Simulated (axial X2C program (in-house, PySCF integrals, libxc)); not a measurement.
Ω levels of LrCl⁺ from open-shell CI on d0 s1 p(π)0

Computed with an axial X2C code built on PySCF integrals: two-component X2C with atomic mean-field Coulomb and Gaunt terms, basis Lr dyall-v3z, Cl dyall-v3z (cores contracted in-house). Orbitals come from Hartree–Fock averaged over the configuration Lr d0 s1 p(π)0; CI then distributes these electrons over the d, s, p(π) shells of Lr.

R = 2.386 Å (near the minimum of the configuration average).

Active spinors (ω > 0):

| shell | ω | ε (eV) | character |
| --- | --- | --- | --- |
| d | 1/2 | -3.67 | 62% Lr d, 35% Lr p |
| d | 3/2 | -3.26 | 99% Lr d |
| d | 5/2 | -3.06 | 100% Lr d |
| d | 1/2 | -3.02 | 64% Lr d, 29% Lr p, 3% Cl p |
| d | 3/2 | -2.93 | 78% Lr d, 16% Lr p |
| s | 1/2 | -9.57 | 75% Lr s, 13% Lr d, 9% Lr p |
| p(π) | 1/2 | -2.50 | 67% Lr p, 19% Lr d, 5% Cl p |
| p(π) | 3/2 | -2.28 | 76% Lr p, 13% Lr d, 4% Lr f |

Lowest levels of this model:

| Ω | energy (cm⁻¹) | g∥ | configuration |
| --- | --- | --- | --- |
| 1/2 | 0 | 1.99 | 100% s1 |
| 3/2 | 18888 | 2.05 | 100% d1 |
| 1/2 | 20715 | 0.55 | 100% d1 |
| 5/2 | 21519 | 6.00 | 100% d1 |
| 3/2 | 25599 | 3.95 | 100% d1 |

g∥ is the magnitude of 2⟨Lz + ge Sz⟩ for the +Ω component.

Task: From Ω and g∥ of the lowest level, whose 2⟨Lz + ge Sz⟩ is positive, find ⟨Sz⟩ and ⟨Lz⟩ (ge = 2.0023).

Result: Ω = ⟨Lz⟩ + ⟨Sz⟩ = 1/2 and ⟨Lz⟩ + ge⟨Sz⟩ = 0.995, so ⟨Sz⟩ = 0.49 and ⟨Lz⟩ = 0.01.

Occupations of the active spinors in the lowest level by ω, shell by shell in order of energy: -5/2: 0.00; -3/2: 0.00 0.00 0.00; -1/2: 0.00 0.00 0.00 0.00; 1/2: 0.00 0.00 1.00 0.00; 3/2: 0.00 0.00 0.00; 5/2: 0.00. The leading determinant has weight 1.00 among 4.

This point took 2.1 s on 1 thread of Arm Neoverse V1, with other jobs on the host.

There is no dynamic correlation: spin–orbit spacings and, for f shells, spacings inside one term are the most reliable numbers, splittings between terms come out too wide, and energies between configurations are not reliable, so the lowest level need not be the ground state of the molecule. For d shells the ligand-field splittings (σ, π, δ) and their order can be off by a thousand cm⁻¹ or more. At most 6 roots were kept for each Ω > 0 (twice that for Ω = 0) within 3.2 eV of the lowest, so higher up levels can be missing between those listed; levels with Ω > 0 are doubly degenerate and listed once, Ω = 0 levels singly. States that fill the shells left empty in the average are placed too high.
